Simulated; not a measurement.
A set of 12 reactions (atomization), with CCSD(T)/CBS values in kJ/mol:

| reaction | ΔE |
| --- | --- |
| `C=[CH][Ga]([CH3])[Cl]` → 3 C• + Cl• + Ga• + 6 H• | 4100.4 |
| `CC(CF)CF` → 4 C• + 2 F• + 8 H• | 5517.0 |
| `[CH2][SiH](N)F`• → C• + F• + 5 H• + N• + Si• | 3272.5 |
| `BC(O)CF` → B• + 2 C• + F• + 6 H• + O• | 4118.5 |
| `[CH2][Si](F)(F)Cl`• → C• + Cl• + 2 F• + 2 H• + Si• | 2775.1 |
| `N/C=[CH]\[InH2]` → 2 C• + 6 H• + In• + N• | 3342.9 |
| `OC[O][GeH3]` → C• + Ge• + 6 H• + 2 O• | 3385.4 |
| `O=COC(F)Cl` → 2 C• + Cl• + F• + 2 H• + 2 O• | 3237.5 |
| `F[Si]([SiH2])(Cl)Cl`• → 2 Cl• + F• + 2 H• + 2 Si• | 2236.1 |
| `[OH][AlH][CH2][GaH2]` → Al• + C• + Ga• + 6 H• + O• | 3211.7 |
| `CC[N]([GeH3])[SiH](C)C` → 4 C• + Ge• + 15 H• + N• + Si• | 7940.2 |
| `CC[O][Sb]([SiH3])[N](C)C` → 4 C• + 14 H• + N• + O• + Sb• + Si• | 7829.7 |

Calculated with an electronic-structure code (gas phase, PBE0-D4/def2-TZVP geometries, no zero-point term in ΔE). CCSD(T)/CBS adds triple-zeta CCSD(T) − MP2 to the extrapolated MP2 energy (def2 sets, frozen cores). This one scheme is used for every species, atoms too. For atomizations the MP2-based limit and the directly extrapolated one differ by several kJ/mol either way, and by 10 to 25 for some Ge, Se and Sn compounds, so smaller differences from it don't rank the levels. Functionals use def2-TZVPP. No spin–orbit coupling; open shells (•) take unrestricted orbitals. Spin–orbit coupling would lower the free atoms: a little for Al, B, C, Cl, F, O, Si; clearly for Ga, Ge; strongly for In. def2 core potentials past Kr. Bonds to Ga, Ge, In, Sb are less sure, by a few kJ/mol each and by 10 to 20 or more in all where they break to atoms, as the def2 sets lack core-valence functions. Scalar relativity is left out up to krypton. Each species was taken in one conformer, which may not be the lowest. Close contacts that the SMILES don't draw, and that count in the energies: O···B 1.70 Å in `BC(O)CF`; Ga···O 2.25 Å in `[OH][AlH][CH2][GaH2]`.

Give the mean, mean absolute and largest difference (level minus CCSD(T)/CBS, kJ/mol) for: revPBE-D4, r2SCAN-D4, r2SCANh-D4, CAM-B3LYP-D4, ωB97X-V, r2SCAN, r2SCANh, CAM-B3LYP, CCSD(T)/def2-SVP, MP2/def2-TZVPP, CCSD(T)/def2-TZVPP, SCS-MP2/def2-QZVPP, HF/CBS(def2), CCSD/CBS(def2). (An estimate is asked.)

The program gave:
```
             level     mean  mean absolute  largest
         revPBE-D4    -35.8           43.8    -95.2
         r2SCAN-D4      8.0           15.2     36.8
        r2SCANh-D4    -19.4           20.8    -64.6
      CAM-B3LYP-D4     12.0           20.3     36.6
           ωB97X-V      9.7           12.7     30.6
            r2SCAN      1.4           16.0    -34.5
           r2SCANh    -26.4           26.8    -81.8
         CAM-B3LYP    -10.5           19.0    -41.6
  CCSD(T)/def2-SVP   -246.3          246.3   -475.1
    MP2/def2-TZVPP    -42.6           52.6   -166.2
CCSD(T)/def2-TZVPP   -108.4          108.4   -218.2
SCS-MP2/def2-QZVPP      6.3            9.8     33.7
      HF/CBS(def2)  -1157.3         1157.3  -2237.0
    CCSD/CBS(def2)    -62.7           62.7   -116.2
```

The largest T1 diagnostic in the set is 0.018, for Al• (customary mark 0.045).

CCSD(T)/CBS is a level of theory with its own doubt, and the functionals carry their triple-zeta basis error, so these figures describe this set and don't rank the functionals.

Wall times of runs on species here (7 to 22 atoms): revPBE-D4/def2-TZVPP single point (12 runs), 1.1 to 14 s each on 4 to 5 threads, plus one NVIDIA H100 GPU for 2 of the runs; PBE0-D4/def2-TZVPP single point (12 runs), 1.5 to 24 s each on 4 to 5 threads, plus one NVIDIA H100 GPU for 2 of the runs; r2SCAN-D4/def2-TZVPP single point (12 runs), 2.2 to 20 s each on 4 to 5 threads, plus one NVIDIA H100 GPU for 2 of the runs; CCSD(T)/def2-SVP single point (12 runs), 2.8 to 17 s each on 4 to 5 threads, plus one NVIDIA H100 GPU for 2 of the runs; PBE0-D4/def2-TZVP relaxation (12 runs), 18 s to 3.5 min each on 4 to 5 threads, plus one NVIDIA H100 GPU for 2 of the runs; CCSD(T)/def2-TZVPP single point (12 runs), 33 s to 20 min each on 4 to 5 threads, plus one NVIDIA H100 GPU for 2 of the runs. They ran on various AMD EPYC, Arm Neoverse and Intel Xeon processors. The hosts and some GPUs were shared with other jobs. The program was a development build.
